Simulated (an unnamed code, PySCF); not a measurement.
Energy difference 2 R1 → P1, each structure at its B3LYP-D3(BJ)/def2-TZVP stationary point, reached from a drawn start (curvature not checked).
R1, N2 (SMILES N#N) (charge 0, multiplicity 1, Z-matrix in Å and degrees):
```
N
N 1 1.0909
```
P1, N4 (SMILES N#N.N#N) (charge 0, multiplicity 1, Z-matrix in Å and degrees):
```
N
N 1 1.0909
N 2 3.6517 1 90.00
N 3 1.0909 2 90.00 1 0.00
```

P less R. No zero-point or thermal terms. One arrangement of each flexible species, with no search for the lowest. No counterpoise correction.

Cores are frozen in the correlated methods. CBS(a, b) extrapolates the correlation energy as X⁻³ and adds the Hartree–Fock energy of set b.

Run with the unnamed code (Gaussian orbitals); PySCF for the D3/D4 terms. No computed number here is a measurement.

PBE/def2-TZVPPD gives -0.01 kcal/mol for the reaction energy.

### Question
How do the other levels lie against it? Give each less PBE: PBE-D3(BJ)/def2-TZVPPD, r2SCAN/def2-TZVPPD, PBE0/def2-TZVPPD, wB97M-V/def2-TZVPPD, B2PLYP/def2-TZVPPD, MP2/CBS(aug-cc-pVTZ, aug-cc-pVQZ), CCSD(T)/CBS(aug-cc-pVTZ, aug-cc-pVQZ).

### Answer
PBE-D3(BJ)/def2-TZVPPD -0.39; r2SCAN/def2-TZVPPD -0.07; PBE0/def2-TZVPPD 0.05; wB97M-V/def2-TZVPPD -0.23; B2PLYP/def2-TZVPPD 0.07; MP2/CBS(aug-cc-pVTZ, aug-cc-pVQZ) -0.34; CCSD(T)/CBS(aug-cc-pVTZ, aug-cc-pVQZ) -0.22 kcal/mol. 2 of 7 lie above PBE; the widest gap is to PBE-D3(BJ)/def2-TZVPPD.

The unnamed code is an electronic-structure program.
